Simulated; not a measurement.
Several starts with the same atoms were relaxed. C2H4AlN. Multiplicity 1 throughout.

Level of theory: PBE/def2-TZVP, restricted.

```tsv
	start	first stationary point	final structure	point group	ΔE (kcal/mol)
A	C1=[N][AlH][CH2]1	first-order saddle (Cs; mode on H; against the end: another conformation, H–Al–C–H torsions 71° against 55/86°)	formed C–Al (bonds: 2 Al–C, 1 Al–H, 1 Al–N, 1 C–C, 3 C–H, 1 C–N)	C1	0.0
B	C=N[C][AlH2]	minimum	same bonds	C2v	22.8
C	[H]/N=[CH]\[AlH][CH]	minimum	lost C–Al; formed C–C (bonds: 1 Al–C, 1 Al–H, 1 C–C, 2 C–H, 1 C–N, 1 H–N)	Cs	36.9
D	[CH3][Al]1[CH]=[N]1	minimum	same bonds	Cs	12.1
E	C=C[N]=[AlH]	first-order saddle (Cs; mode on H; against the end: sorted bond angles differing by up to 11°)	same bonds	C1	18.0
F	C=[C](N)[Al]	first-order saddle (Cs; mode on H; against the end: another conformation or arrangement)	same bonds	C1	6.6
```

A symmetric start tends to keep its symmetry and may stop on a saddle point; such points were followed down their imaginary modes. ΔE is the electronic energy of the final structure above the lowest one found. Bonds are judged by distance (1.2 times the sum of covalent radii, 1.32 for bridging hydrogen, 1.5 where pieces are held stiffly; atoms across a flat four-ring of two O, N, S or halogen bridges, and doubly bridged s-block atoms, are not joined). These are local relaxations, not a global search. Each isomer stands in the conformation that its start led to.
D, F: The multiplicity was held at 1; other spin states were not compared, and one may lie lower.
